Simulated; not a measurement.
A set of 12 reactions (redistribution), with CCSD(T)/CBS values in kJ/mol:

| reaction | ΔE |
| --- | --- |
| `CO[SiH](F)[O][GeH3]` + `[NH2][Ge][Cl]` → `F[SiH](Cl)[O][GeH3]` + `C[O][Ge][NH2]` | 54.0 |
| `[SiH3][SiH2]SCS` + `BBN` → `[SiH3]SCS` + `BB(N)[SiH3]` | 14.5 |
| `[BH2][AlH][SiH3]` + `O[CH2][Zn][F]` → `[BH2][AlH][OH]` + `[F][Zn][CH2][SiH3]` | -268.5 |
| `CNBOCF` + `OB([SiH3])Cl` → `CNBCl` + `OB([SiH3])OCF` | -6.0 |
| `C[O][GeH]([F])[AlH2]` + `O=C=N[SiH3]` → `C[O][GeH2][AlH2]` + `O=C=N[SiH2]F` | -65.9 |
| `[OH][GaH][GaH2]` + `CBC=[Se]` → `[GaH2][GaH2]` + `CB(O)C=[Se]` | -71.3 |
| `[SiH3]C#C[SiH2]Cl` + `O[SiH2]F` → `F[SiH2]Cl` + `O[SiH2]C#C[SiH3]` | 10.9 |
| `B[O][AlH][NH2]` + `CO[SiH](C)F` → `B[O][AlH][CH3]` + `CO[SiH](N)F` | 31.0 |
| `[SiH3][S][AlH][SH]` + `C[SiH2][CH2][GeH3]` → `C[SiH2][CH2][AlH][SH]` + `[SiH3][S][GeH3]` | 49.9 |
| `B[SiH](B)O` + `[SiH3]BO[SiH3]` → `BOB[SiH3]` + `B[SiH](O)[SiH3]` | -48.1 |
| `B[CH2][SnH2][F]` + `CC(C)O[SiH3]` → `CC(C)[O][SnH2][F]` + `BC[SiH3]` | 59.3 |
| `[OH][Ti]([OH])([SeH])[SeH]` + `[OH][GeH]([Cl])[Cl]` → `[Cl][GeH]([Cl])[SeH]` + `[OH][Ti]([OH])([OH])[SeH]` | -27.8 |

Gas-phase electronic energies from the program, PBE0-D4/def2-TZVP geometries. CBS: MP2 limit from def2 TZ/QZ plus the TZ coupled-cluster correction, frozen cores. This one scheme is used for every species. DFT in def2-TZVPP. B3LYP here is the variant with VWN-RPA as its local correlation; programs differ in this. Elements past krypton have def2 core potentials. For Ga, Ge, Se, Sn, Ti outer-core shells are correlated without core-valence functions, which leaves a few kJ/mol of doubt a bond. Scalar relativity is left out up to krypton. Each species was taken in one conformer, which may not be the lowest.

Give the mean, mean absolute and largest difference (level minus CCSD(T)/CBS, kJ/mol) for: r2SCAN-D4, PBE0-D4, B3LYP-D4, ωB97X-V, ωB97M-V, B2PLYP, PBE, r2SCAN, PBE0, B3LYP, HF/def2-TZVPP, CCSD/def2-TZVPP, CCSD(T)/def2-TZVPP, CCSD/CBS(def2). (An estimate is asked.)

Computed: 
```csv
level,mean,mean absolute,largest
r2SCAN-D4,0.3,3.5,15.8
PBE0-D4,0.2,5.4,27.2
B3LYP-D4,0.8,3.9,16.1
ωB97X-V,-0.7,4.2,12.1
ωB97M-V,-1.7,3.2,-9.8
B2PLYP,0.7,2.2,6.0
PBE,1.1,8.5,43.2
r2SCAN,0.2,3.7,16.1
PBE0,0.1,5.6,28.4
B3LYP,0.6,4.9,18.7
HF/def2-TZVPP,0.3,5.9,16.4
CCSD/def2-TZVPP,-0.3,2.3,-6.2
CCSD(T)/def2-TZVPP,0.2,1.4,2.8
CCSD/CBS(def2),-0.5,1.6,-8.0
```

The largest T1 diagnostic in the set is 0.023, for `[OH][Ti]([OH])([OH])[SeH]` (customary mark 0.02).

CCSD(T)/CBS is a level of theory with its own doubt, and the functionals carry their triple-zeta basis error, so these figures describe this set and don't rank the functionals.

Wall-clock times of runs on species here (5 to 15 atoms): PBE0-D4/def2-TZVPP single point (48 runs), 1 to 9.5 s each on 2 to 4 threads, plus one NVIDIA H100 GPU for 4 of the runs; wB97X-V/def2-TZVPP single point (48 runs), 2.3 to 16 s each on 2 to 4 threads, plus one NVIDIA H100 GPU for 4 of the runs; wB97M-V/def2-TZVPP single point (48 runs), 3.3 to 22 s each on 2 to 4 threads, plus one NVIDIA H100 GPU for 4 of the runs; PBE0-D4/def2-TZVP vibrational analysis (38 runs), 21 s to 5.9 min each on 2 to 4 threads, plus one NVIDIA H100 GPU for one of the runs. They ran on various AMD EPYC, Arm Neoverse and Intel Xeon processors (where recorded). Some hosts and some GPUs were shared, so the times are rough. The program was a development build.
